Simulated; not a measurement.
A set of 12 reactions (group exchange), with CCSD(T)/CBS values in kJ/mol:

```tsv
reaction	ΔE
`CC(C)C(C)C(C)C` + `C[SiH](C)C` → `C[Si](C)(C)C` + `CCC(C)C(C)C`	-49.0
`CO[SiH](N)Br` + CH₄ → `C[SiH](N)Br` + CH₃OH	107.2
`O[SiH2][AsH2]` + `CC(N)C=O` → `NC([AsH2])C=O` + `C[SiH2]O`	15.0
`FC[TeH]` + `[CH3][AlH][CH3]` → `[CH3][AlH][CH2][TeH]` + `CF`	-37.1
`C[S][AlH][F]` + `[CH3][GeH2][Cl]` → `[CH3][GeH]([CH3])[Cl]` + `[F][AlH][SH]`	-61.9
`C=C[SiH2]Cl` + `[AlH3]` → `C=C[SiH2][AlH2]` + HCl	97.5
`CS[SiH2]O` + `[SiH3]S` → `CS[SiH2][SiH2]S` + H₂O	88.4
`[F][GaH][ZnH]` + `ClCCl` → `[F][GaH][Cl]` + `Cl[CH2][ZnH]`	-126.5
`[F][Mg][O][SiH3]` + `CC#N` → `N#C[SiH3]` + `C[O][Mg][F]`	177.3
`[OH][In]([OH])[Br]` + `C/N=C/O` → `[OH][InH][Br]` + `CN=C(O)O`	60.0
`CC(C)C(C)C(C)C` + GeH₄ → `C[CH](C)[GeH3]` + `CCC(C)C`	-28.0
`NC[O][SbH2]` + CH₄ → `[SbH3]` + `COCN`	95.2
```

Calculated with an electronic-structure code (gas phase, PBE0-D4/def2-TZVP geometries, no zero-point term in ΔE). CBS: MP2 limit from def2 TZ/QZ plus the TZ coupled-cluster correction, frozen cores. This one scheme is used for every species. Functionals use def2-TZVPP. B3LYP here is the variant with VWN-RPA as its local correlation; programs differ in this. Elements past krypton have def2 core potentials. For As, Br, Ga, Ge, In, Mg, Sb, Te outer-core shells are correlated without core-valence functions, which leaves a few kJ/mol of doubt a bond. Scalar relativity is left out up to krypton. One conformer a species, not always the lowest. Close contacts that the SMILES don't draw, and that count in the energies: Te···Al 2.86 Å in `[CH3][AlH][CH2][TeH]`.

(1) Give the mean, mean absolute and largest difference (level minus CCSD(T)/CBS, kJ/mol) for: r2SCAN-D4, PBE0-D4, PBE, r2SCAN, B3LYP, HF/def2-TZVPP, MP2/def2-TZVPP, SCS-MP2/def2-TZVPP, CCSD/def2-TZVPP, CCSD(T)/def2-TZVPP, HF/def2-QZVPP, MP2/def2-QZVPP, HF/CBS(def2), CCSD/CBS(def2). (Best estimate.)

The largest T1 diagnostic in the set is 0.016, for `[F][GaH][ZnH]` (customary mark 0.02).

CCSD(T)/CBS is a level of theory with its own doubt, and the functionals carry their triple-zeta basis error, so these figures describe this set and don't rank the functionals.

Answers

(1) Computed: 
```tsv
level	mean	mean absolute	largest
r2SCAN-D4	-2.1	4.0	-18.3
PBE0-D4	-4.5	7.7	-22.5
PBE	-4.5	10.6	-17.4
r2SCAN	-2.2	4.8	-18.1
B3LYP	0.6	8.3	18.8
HF/def2-TZVPP	3.4	14.4	45.2
MP2/def2-TZVPP	-0.4	4.8	-14.3
SCS-MP2/def2-TZVPP	1.2	4.4	16.7
CCSD/def2-TZVPP	-1.3	4.5	-14.3
CCSD(T)/def2-TZVPP	-1.8	4.1	-11.2
HF/def2-QZVPP	4.3	14.5	46.7
MP2/def2-QZVPP	1.0	4.8	-11.5
HF/CBS(def2)	4.5	14.5	46.9
CCSD/CBS(def2)	0.5	2.2	6.3
```

Wall times of runs on species here (2 to 26 atoms): PBE0-D4/def2-TZVPP single point (46 runs), 0.2 to 21 s each on 2 to 6 threads, plus one NVIDIA H100 GPU for 4 of the runs; PBE0-D4/def2-TZVP relaxation (46 runs), 0.65 s to 2.5 min each on 2 to 6 threads, plus one NVIDIA H100 GPU for 6 of the runs; CCSD(T)/def2-QZVPP single point (16 runs), 0.95 s to 4.3 min each on 2 to 4 threads, plus one NVIDIA H100 GPU for 4 of the runs; PBE0-D4/def2-TZVP vibrational analysis (36 runs), 0.8 s to 12 min each on 2 to 4 threads. They ran on various AMD EPYC, Arm Neoverse and Intel Xeon processors (where recorded). Some hosts and some GPUs were shared, and the program was a development build.
